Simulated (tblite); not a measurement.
Parent: `[CH3:1][CH2:2][SiH:3]1[CH2:4][S:5][CH2:6]1` with C1–C2–Si3–C4 -174°, C4H10SSi.

Computed geometry: GFN2-xTB, gas phase. One conformer each, not checked by frequencies here.

```
coordinate of the parent    value
                   C1–C2  1.524 Å
                  C2–Si3  1.898 Å
                  Si3–C4  1.914 Å
                   C4–S5  1.836 Å
                   S5–C6  1.839 Å
                  Si3–C6  1.915 Å
               C1–C2–Si3   112.2°
               C2–Si3–C4   115.6°
               C2–Si3–C6   116.0°
               C4–Si3–C6    84.7°
               Si3–C4–S5    92.9°
                C4–S5–C6    89.1°
               Si3–C6–S5    92.8°
```

**Question.** How does the shared frame change in `[CH3:1][CH2:2][Si:3]1([CH2:4][SiH3:5])[CH2:6][S:7][CH2:8]1` with C1–C2–Si3–C4 50°, C2–Si3–C4–Si5 58°, C5H14SSi2? Atoms pair as C1 = C1, C2 = C2, Si3 = Si3, C4 = C6, S5 = S7, C6 = C8 (parent first).

**Answer.** 
```tsv
parent	relative	value in the relative	change
C1–C2	C1–C2	1.524 Å	0.000
C2–Si3	C2–Si3	1.903 Å	+0.005
Si3–C4	Si3–C6	1.917 Å	+0.003
C4–S5	C6–S7	1.835 Å	-0.001
S5–C6	S7–C8	1.837 Å	-0.002
Si3–C6	Si3–C8	1.923 Å	+0.008
C1–C2–Si3	C1–C2–Si3	112.2°	0.0
C2–Si3–C4	C2–Si3–C6	114.1°	-1.5
C2–Si3–C6	C2–Si3–C8	114.0°	-2.0
C4–Si3–C6	C6–Si3–C8	84.7°	0.0
Si3–C4–S5	Si3–C6–S7	93.0°	+0.1
C4–S5–C6	C6–S7–C8	89.5°	+0.4
Si3–C6–S5	Si3–C8–S7	92.7°	-0.1
```

Of the parent's bonds, Si3–C6 changes most (+0.008 Å). Bonds of the relative outside the shared frame: Si3–C4 1.899, C4–Si5 1.903 Å. Point group C1 → C1.

Run times: of two timed runs behind this (GFN2-xTB geometry optimisation; inputs of 16 to 22 atoms), the shorter took 2.3 s of wall time and the longer 4.2 s, on one thread of AMD EPYC or Arm Neoverse N1. The hosts were shared, so the times are rough.
